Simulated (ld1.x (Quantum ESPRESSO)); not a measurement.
## francium (Fr): RRKJ pseudisation with LDA (PZ), scalar-relativistic reference atom.

Input for ld1.x (Quantum ESPRESSO) 7.5:

```
&input
   title='Fr', zed=87., rel=1, dft='PZ', iswitch=3,
   config='[Rn] 6d0 7s0.75 7p0.25',
   nld=3, rlderiv=4.55, eminld=-2.0, emaxld=5.0, deld=0.02
 /
 &inputp
   pseudotype=2, tm=.false., lloc=0,
   nlcc=.true., new_core_ps=.true., rcore=1.40,
   file_pseudopw='Fr.UPF', file_wfcaegen='ae.wfc', file_wfcncgen='nc.wfc', file_beta='beta', file_chi='chi'
 /
3
7P  2  1   0.25   0.00  4.20  4.20  0.0
6D  3  2   0.00   0.00  4.20  4.20  0.0
7S  1  0   0.75   0.00  1.70  1.70  0.0
 &test
   configts(1)='6d0 7s0.75 7p0.25'
 /
```

Command:

```bash
ld1.x < Fr.in > Fr.out
```

Resulting log (shortened: banner, matrices, multipoles, cross overlaps and the repeated all-electron block are left out):

```
[... start of the log left out ...]
     s(4P/4P) =  1.000000  <r> =   0.3754  <r2> =    0.1600  r(max) =   0.3531
     s(3D/3D) =  1.000000  <r> =   0.1484  <r2> =    0.0258  r(max) =   0.1220
     s(5S/5S) =  1.000000  <r> =   0.7491  <r2> =    0.6276  r(max) =   0.7023
     s(5P/5P) =  1.000000  <r> =   0.8473  <r2> =    0.8070  r(max) =   0.7859
     s(4D/4D) =  1.000000  <r> =   0.3916  <r2> =    0.1766  r(max) =   0.3576
     s(6S/6S) =  1.000000  <r> =   1.7575  <r2> =    3.4654  r(max) =   1.5826
     s(5D/5D) =  1.000000  <r> =   1.0347  <r2> =    1.2230  r(max) =   0.9131
     s(4F/4F) =  1.000000  <r> =   0.3972  <r2> =    0.1864  r(max) =   0.3156
     s(6P/6P) =  1.000000  <r> =   2.2566  <r2> =    5.7875  r(max) =   1.9330
     s(6D/6D) =  1.000000  <r> =   6.4745  <r2> =   53.0821  r(max) =   4.0922
     s(7S/7S) =  1.000000  <r> =   5.3574  <r2> =   32.7317  r(max) =   4.4664
     s(7P/7P) =  1.000000  <r> =   8.2826  <r2> =   78.4514  r(max) =   6.9178

     ------------------------ End of All-electron run ------------------------

     --------------------- Generating NC pseudopotential ---------------------

      Generating local pot.: lloc=0, matching radius rcloc =   1.7000

      Computing core charge for nlcc:

       r > 1.41 : true rho core
      Core charge pseudized with two Bessel functions
      Integrated core pseudo-charge :  26.02
     Message from routine compute phi:
     negative determinant

      ld=   0.537156 f2ae  0.062809 faenor  0.051678
           1        1288        1287   100.39293952668382

 %%%%%%%%%%%%%%%%%%%%%%%%%%%%%%%%%%%%%%%%%%%%%%%%%%%%%%%%%%%%%%%%%%%%%%%%%%%%%%
     Error in routine compute_chi (1):
     n is too large
 %%%%%%%%%%%%%%%%%%%%%%%%%%%%%%%%%%%%%%%%%%%%%%%%%%%%%%%%%%%%%%%%%%%%%%%%%%%%%%

     stopping ...
```

The run stopped because the Bessel-function wave could not be built (negative determinant in compute_phi), and the routine for χ then failed on it.

The run took about 0.65 s on one core of a shared server CPU.
